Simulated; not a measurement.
Task: Method: non-relativistic Kohn-Sham, LB94 model potential, spin-polarised, spherical densities, point nucleus; open shells are filled with parallel spins first (spin-orbit coupling, left out, can overturn this in heavy ions); computed with a radial shooting solver on a logarithmic mesh with Libxc functionals. Response by self-consistent Sternheimer equations with the Hartree and adiabatic LDA kernel. For heavy and open-shell atoms this level of theory can miss by tens of per cent. Rank Sg, Sg6+, Sg3+, Sg5+, Sg2+, Sg+, Sg4+ (NIST ground configurations) by static dipole polarisability, largest first.

Result: Sg 94.90, Sg+ 58.15, Sg2+ 33.05, Sg3+ 8.708, Sg4+ 5.979, Sg5+ 4.330, Sg6+ 3.288 bohr^3.

Time and hardware: 7 timed runs behind this needed 2.5 to 3.6 s of wall time each (median 3.4 s), on one thread (processor not recorded).
